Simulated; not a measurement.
Problem. Coulomb parameter of the 4d shell of neutral palladium in the model configuration [Kr] 4d9 5s1, as a second difference U = [E(n + 0.5) + E(n - 0.5) - 2 E(n)] / (0.5)^2 with all orbitals relaxed. "Bare": the charge of the atom changes with n. "Screened": the 5s shell takes up the change at fixed total charge, which measures U(4d,4d) + U(5s,5s) - 2 U(4d,5s). Calculated with a radial shooting solver on a logarithmic mesh with Libxc functionals: scalar-relativistic Kohn-Sham, BLYP, spin-unpolarised, spherical densities, point nucleus. Estimate both.

Solution. U(bare) = 9.995 eV, U(screened by 5s) = 1.774 eV, against the Slater integral F0(4d,4d) = 16.649 eV with frozen orbitals. The step up makes a negative ion, whose loosely bound charge lowers the bare value.

Cost: 5 timed runs behind this needed 0.11 to 0.12 s of wall time each (median 0.12 s), on one thread of Arm Neoverse V2. The hosts were shared with other jobs.
